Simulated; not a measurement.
Reactions of CH6BFSn, SMILES `C[B](F)[SnH3]`.

Isolated molecules relaxed with PBE0-D4/def2-TZVP; ΔE leaves out vibrations. CBS: MP2 limit from def2 TZ/QZ plus the TZ coupled-cluster correction, frozen cores. This one scheme is used for every species, atoms too. DFT in def2-TZVPP. B3LYP here is the variant with VWN-RPA as its local correlation; programs differ in this. No spin–orbit coupling; open shells (•) take unrestricted orbitals. Spin–orbit coupling would lower the free atoms: a little for B, C, F; strongly for Sn. Elements past krypton have def2 core potentials. Bonds to Se, Sn are less sure, by a few kJ/mol each and by 10 to 20 or more in all where they break to atoms, as the def2 sets lack core-valence functions. Scalar relativity is left out up to krypton. One conformer a species, not always the lowest.

| reaction | CCSD(T)/CBS(def2) (eV) |
| --- | --- |
| `C[B](F)[SnH3]` + H–F → `F[B](F)[SnH3]` + CH₄ | -1.54 |
| `C[B](F)[SnH3]` + ethane → `CBF` + `C[CH2][SnH3]` | 0.11 |
| `C[B](F)[SnH3]` + CH₄ → `C[B](C)[SnH3]` + H–F | ? |
| `C[B](F)[SnH3]` + `N=CS` → `N=C[S][SnH3]` + `CBF` | ? |
| `C[B](F)[SnH3]` → B• + C• + F• + 6 H• + Sn• | 34.62 |
| `C[B](F)[SnH3]` + `[SiH3]C=S` → `S=C[SiH2][SnH3]` + `CBF` | -0.48 |
| `C[B](F)[SnH3]` + `C=C[SiH2]O` → `CB(O)F` + `C=C[SiH2][SnH3]` | -1.02 |
| `C[B](F)[SnH3]` + `C#C[Se]C` → `C[Se]B(C)F` + `C#[C][SnH3]` | -1.37 |

(1) Fill in the missing values. (Best estimate.)

Largest T1 diagnostic: 0.015, for `[SiH3]C=S`.

Results:

(1) The program gave: `C[B](F)[SnH3]` + CH₄ → `C[B](C)[SnH3]` + H–F: +1.42 eV; `C[B](F)[SnH3]` + `N=CS` → `N=C[S][SnH3]` + `CBF`: -0.75 eV.

Wall times of runs on species here (2 to 13 atoms): PBE0-D4/def2-TZVPP single point (18 runs), 0.15 to 6 s each on 2 to 4 threads; CCSD(T)/def2-TZVPP single point (18 runs), 0.25 s to 8.1 min each on 2 to 4 threads, plus one NVIDIA H100 GPU for one of the runs. They ran on various AMD EPYC, Arm Neoverse and Intel Xeon processors (where recorded). Some hosts and some GPUs were shared, so the times are rough. The program was a development build.
